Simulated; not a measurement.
Relaxation path of C2H12Si3 (intended: SMILES C[SiH2]C([SiH3])[SiH3]) (positions of C1 and Si4 exchanged). Method: PBE0/def2-TZVP, restricted.

```xyz
17

C     -1.4622     1.7956    -0.1700
Si     1.2237     0.3944     0.1805
C     -0.5241     0.2066    -0.4580
Si     2.2453    -1.1026    -0.2709
Si    -1.3881    -1.1917     0.4319
H      2.2131    -1.2537    -1.3693
H      3.2948    -0.9418     0.0500
H      1.8389    -1.9997     0.2389
H      1.8345     1.5831    -0.4327
H      1.2061     0.5599     1.6416
H     -0.4975    -0.0091    -1.5457
H     -0.7915     2.8959    -0.8782
H     -2.8343     1.6540    -0.6795
H     -1.5021     2.0918     1.2701
H     -2.7761    -1.2900    -0.0434
H     -0.6967    -2.4591     0.1551
H     -1.3838    -0.9337     1.8797
```
Charge 0, spin multiplicity 1.

Energy above the end point at the optimiser's evaluations (trial steps that it rejected included):

```
evaluation | kcal/mol
        1 | ############################## 330.79
        2 | ######### 100.41
        3 | ## 20.83
        4 |  2.18
        5 |  0.33
        6 |  0.09
        7 |  0.03
        8 |  0.02
        9 |  0.01
       10 |  0.01
       11 |  0.01
       12 |  0.00
       13 |  0.00
       14 |  0.00
       15 |  0.00
       16 |  0.00
       17 |  0.00
       18 |  0.00
       19 |  0.00
       20 |  0.00
```

Distances along the way (Å):

```
evaluation  C1–Si2  C1–H6  C1–H7  C1–H8
----------  ------  -----  -----  -----
1             3.05   4.92   5.49   5.05
4             2.85   5.17   5.86   5.35
8             2.83   5.30   5.97   5.51
12            2.83   5.31   5.97   5.52
16            2.83   5.31   5.97   5.51
20            2.83   5.31   5.97   5.50
```

Outcome: it rearranges, SMILES C[C@H]([SiH3])[SiH2][SiH3]; minimum (C1). Another start of this set ends 15.9 kcal/mol lower at this level (C[SiH2][Si@H](C)[SiH3]; C1).
